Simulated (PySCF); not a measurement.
## Core levels of `[CH3][InH][CH3]`, C2H7In

Molfile (atoms numbered from 1):
```
C2H7In
     RDKit          3D

 10  9  0  0  0  0  0  0  0  0999 V2000
   -1.8724   -0.2704   -0.0262 C   0  0  0  0  0  0  0  0  0  0  0  0
    0.0116    0.8028    0.0703 In  0  0  0  0  0  3  0  0  0  0  0  0
    1.8904   -0.2808   -0.0049 C   0  0  0  0  0  0  0  0  0  0  0  0
   -1.7365   -1.3424    0.1752 H   0  0  0  0  0  0  0  0  0  0  0  0
   -2.5950    0.1435    0.6929 H   0  0  0  0  0  0  0  0  0  0  0  0
   -2.3058   -0.1601   -1.0333 H   0  0  0  0  0  0  0  0  0  0  0  0
    0.0043    2.5433    0.1911 H   0  0  0  0  0  0  0  0  0  0  0  0
    1.8631   -1.1406    0.6820 H   0  0  0  0  0  0  0  0  0  0  0  0
    2.0459   -0.6756   -1.0217 H   0  0  0  0  0  0  0  0  0  0  0  0
    2.7451    0.3597    0.2537 H   0  0  0  0  0  0  0  0  0  0  0  0
  1  2  1  0
  2  3  1  0
  1  4  1  0
  1  5  1  0
  1  6  1  0
  2  7  1  0
  3  8  1  0
  3  9  1  0
  3 10  1  0
M  END
```

[PySCF 2.14 with density-fitted X2C routines: core levels; PBE0/pcJ-1 (dyall-v2z on In), gas phase, Gaussian nuclear model, PBE0-D3(BJ)/def2-SVP geometry]

Spinor energies are not binding energies: they lack relaxation and carry the functional's self-interaction error, while the splittings of deep shells compare well with spectra.

(1) List the spinor energies −ε of In2 between 25 eV and 9 keV with their spin–orbit splittings (spin–orbit X2C-1e with SNSO screening).

(2) What binding energies does ΔSCF with one localised hole give?

Results:

(1) 
| shell | −ε (eV) | splitting (eV) |
| --- | --- | --- |
| 2s | 4184.6 |  |
| 2p1/2 | 3899.2 | 210.49 |
| 2p3/2 | 3688.7 |  |
| 3s | 803.9 |  |
| 3p1/2 | 688.5 | 38.46 |
| 3p3/2 | 650.1 |  |
| 3d3/2 | 446.6 | 7.76 |
| 3d5/2 | 438.8 |  |
| 4s | 125.67 |  |
| 4p1/2 | 87.47 | 6.75 |
| 4p3/2 | 80.72 |  |

(2) 
```json
{"atom": "In2", "line": "3d5/2", "binding energy (eV)": "448.96", "−ε less binding energy (eV)": "-10.13", "partner line (eV)": "3d3/2 456.72"}
```

−ε falls short of the binding energy where the functional's self-interaction lifts the orbital by more than relaxation lowers the ion. The partner line adds the orbital splitting. Absolute values are off by a few eV, shifts between compounds are better.

Run time: the PySCF run behind this (10 atoms in its input) took 68 s of wall time on one thread of Arm Neoverse V2, with a peak memory of 1.1 GiB. The host was shared with other jobs, which can slow a run.
